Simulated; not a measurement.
`F[SiH2]CC[SiH3]` + H₂ → `C[SiH2]F` + `C[SiH3]` at 400 K and 1 bar (hydrogenolysis of a C–C bond).

Computed with an electronic-structure code on PBE0-D4/def2-TZVP structures; ΔE is electronic, products minus reactants. CBS: MP2 limit from def2 TZ/QZ plus the TZ coupled-cluster correction, frozen cores. This one scheme is used for every species. Each species was taken in one conformer, which may not be the lowest.

```json
{"species": "`F[SiH2]CC[SiH3]`", "CCSD(T)/CBS energy (Eh)": "-759.53495", "H − E (kJ/mol)": "301.7", "S (J/(mol·K))": "418.0"}
{"species": "H₂", "CCSD(T)/CBS energy (Eh)": "-1.17544", "H − E (kJ/mol)": "38.0", "S (J/(mol·K))": "139.0"}
{"species": "`C[SiH2]F`", "CCSD(T)/CBS energy (Eh)": "-430.00374", "H − E (kJ/mol)": "171.0", "S (J/(mol·K))": "310.0"}
{"species": "`C[SiH3]`", "CCSD(T)/CBS energy (Eh)": "-330.73916", "H − E (kJ/mol)": "180.8", "S (J/(mol·K))": "277.1"}
```

H − E and S are ideal-gas, rigid-rotor, harmonic terms from PBE0-D4/def2-TZVP, for one conformer and one mirror image of each species. The MP2-based limit puts H₂ 0.8 mEh under its directly extrapolated value; such offsets cancel only in part. 1 Eh = 2625.50 kJ/mol, R = 8.31446 J/(mol·K).

Task: By hand: ΔE, ΔH, ΔS and ΔG.

Result: ΔE = (-430.00374) + (-330.73916) − (-759.53495) − (-1.17544) = -0.03251 Eh = -85.4 kJ/mol. Δ(H − E) = 171.0 + 180.8 − 301.7 − 38.0 = 12.1, so ΔH = -73.3 kJ/mol. ΔS = 310.0 + 277.1 − 418.0 − 139.0 = 30.1 J/(mol·K). ΔG = -73.3 − 400 × (30.1)/1000 = -85.3 kJ/mol.

Task: By hand: the equilibrium constant, and the temperature at which ΔG would vanish if ΔH and ΔS stayed fixed.

Result: log₁₀ K = −ΔG/(RT ln 10) = 11.1. ΔH and −TΔS have one sign here, so there is no such temperature.

ΔH outweighs TΔS. A doubt of 5 kJ/mol in ΔE shifts log₁₀ K by 0.7 here. Other conformers and mirror images would add mixing entropy, several J/(mol·K) or more a flexible species. Modes under 60 cm⁻¹, often nearly free rotors, make the harmonic entropy too high. These are equilibria of isolated gas molecules and say nothing of rates. Largest T1 diagnostic: 0.011 (customary marks: 0.02 for closed shells, 0.045 for open ones).

Wall times of runs on species here (2 to 14 atoms): PBE0-D4/def2-TZVP relaxation (4 runs), 0.15 to 16 s each; PBE0-D4/def2-TZVP vibrational analysis (4 runs), 0.15 to 87 s each. They ran on 2 to 4 threads of various AMD EPYC and Arm Neoverse processors (where recorded). Some hosts were shared with other jobs. The program was a development build.
